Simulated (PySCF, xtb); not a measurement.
B(H)3(OMe2) (C2H9BO), SMILES B.COC (of its parts, which are bonded in the computed structure), neutral, multiplicity 1.

Harmonic wavenumbers (cm⁻¹) from xtb with GFN2-xTB at its own minimum, in rising order: 169, 216, 217, 328, 339, 402, 490, 875, 891, 942, 1054, 1101, 1136, 1146, 1161, 1209, 1241, 1250, 1396, 1408, 1452, 1462, 1466, 1474, 2443, 2509, 2513, 2947, 2948, 2958, 2961, 3046, 3047.

### Question
What does PBE-D3(BJ)/def2-SVP run with PySCF 2.14.0 give at its own minimum? (Estimate from the structure and the level; the computed values follow.)

### Answer
165, 208, 209, 283, 338, 386, 550, 885, 891, 902, 1049, 1110, 1113, 1117, 1134, 1162, 1166, 1219, 1376, 1394, 1394, 1414, 1424, 1430, 2369, 2458, 2491, 2962, 2968, 3061, 3064, 3127, 3128. Paired by order, the mean absolute difference is 37 cm⁻¹ and the zero-point energies are 68.9 and 68.5 kcal/mol.
